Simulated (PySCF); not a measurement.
Isomers of C4H4O3Si, mass 127.993 u with the commonest isotopes. Method used: CAM-B3LYP/def2-SVPD in PySCF (dipole) on a GFN2-xTB geometry, gas phase. One conformer each, none proved a minimum here; rigid rotors.

Question: Order these by rotational constant C, smallest first.
A. `[O:1]=[c:2]1[cH:3][c:4]([O:5][SiH3:6])[c:7]1=[O:8]` with C3–C4–O5–Si6 180°
B. `[O:1]=[CH:2][O:3][C:4]1=[CH:5][C:6](=[O:7])[SiH2:8]1` with O1–C2–O3–C4 0°, C2–O3–C4–C5 180°
C. `[CH:1]#[C:2][C:3](=[O:4])[O:5][SiH2:6][CH:7]=[O:8]` with C2–C3–O5–Si6 180°, C3–O5–Si6–C7 179°, O5–Si6–C7–O8 178°

Answer: C (691.2 MHz), A (874.2 MHz), B (957.4 MHz).

Question: Order these by rotational constant A, smallest first.
A. `[O:1]=[CH:2][O:3][C:4]1=[CH:5][C:6](=[O:7])[SiH2:8]1` with O1–C2–O3–C4 0°, C2–O3–C4–C5 180°
B. `[CH:1]#[C:2][C:3](=[O:4])[O:5][SiH2:6][CH:7]=[O:8]` with C2–C3–O5–Si6 180°, C3–O5–Si6–C7 179°, O5–Si6–C7–O8 178°
C. `[O:1]=[c:2]1[cH:3][c:4]([O:5][SiH3:6])[c:7]1=[O:8]` with C3–C4–O5–Si6 180°

Answer: A (4395 MHz), C (4558 MHz), B (4669 MHz).

Question: Order these by rotational constant B, largest first.
A. `[CH:1]#[C:2][C:3](=[O:4])[O:5][SiH2:6][CH:7]=[O:8]` with C2–C3–O5–Si6 180°, C3–O5–Si6–C7 179°, O5–Si6–C7–O8 178°
B. `[O:1]=[CH:2][O:3][C:4]1=[CH:5][C:6](=[O:7])[SiH2:8]1` with O1–C2–O3–C4 0°, C2–O3–C4–C5 180°
C. `[O:1]=[c:2]1[cH:3][c:4]([O:5][SiH3:6])[c:7]1=[O:8]` with C3–C4–O5–Si6 180°

Answer: B (1206 MHz), C (1068 MHz), A (803.6 MHz).

| SMILES | point group | Ia (u·Å²) | Ib (u·Å²) | Ic (u·Å²) | κ | μa (D) | μb (D) | μc (D) |
| --- | --- | --- | --- | --- | --- | --- | --- | --- |
| O=COC1=CC(=O)[SiH2]1 | Cs | 115.00 | 418.93 | 527.85 | -0.86 | 4.06 | 1.42 | 0.00 |
| O=c1cc(O[SiH3])c1=O | Cs | 110.87 | 473.20 | 578.13 | -0.89 | 4.37 | 2.75 | 0.00 |
| C#CC(=O)O[SiH2]C=O | near Cs | 108.25 | 628.90 | 731.13 | -0.94 | 2.28 | 2.07 | 0.03 |

Time and hardware: 3 timed runs behind this (TDDFT CAM-B3LYP/def2-SVPD; inputs of 12 atoms) took 1.7 to 2.2 min of wall time each, on one thread of Intel Xeon at 2.5 GHz. The hosts were shared with other jobs.
